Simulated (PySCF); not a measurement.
**Ionisation energy of Db⁶⁸⁺ by level of theory**

Db⁶⁸⁺ [Kr] 4d1 [4d3/2^1, M_J = 3/2] → Db⁶⁹⁺ [Kr], as a difference of total energies. Computed with PySCF 2.14 in an even-tempered Gaussian basis (15 s from 14 bohr⁻², ratio 2.8; 14 p from 18 bohr⁻², ratio 2.8; 9 d from 18 bohr⁻², ratio 2.8; 3 f from 63 bohr⁻², ratio 3), with the two-component X2C-1e Hamiltonian. Correlated levels: [Ar] 3d10 frozen; the 88 highest virtual spinors dropped. "Screened" scales the spin-orbit matrix elements by Boettger's factors to mimic the two-electron term; Breit and QED terms are absent.

```json
{"method": "GHF (spin-free)", "ionisation energy (eV)": "4823.9"}
{"method": "GMP2 (spin-free)", "ionisation energy (eV)": "4823.6"}
{"method": "GHF (screened spin-orbit)", "ionisation energy (eV)": "4893.8"}
{"method": "GMP2 (screened spin-orbit)", "ionisation energy (eV)": "4893.7"}
```

Breit and QED terms and the two-electron picture change are absent.

The spin-free rows lack the spin-orbit shift.

For comparison: 4900 ± 50 eV (theoretical estimate listed by NIST; NIST Atomic Spectra Database, ionization energies).
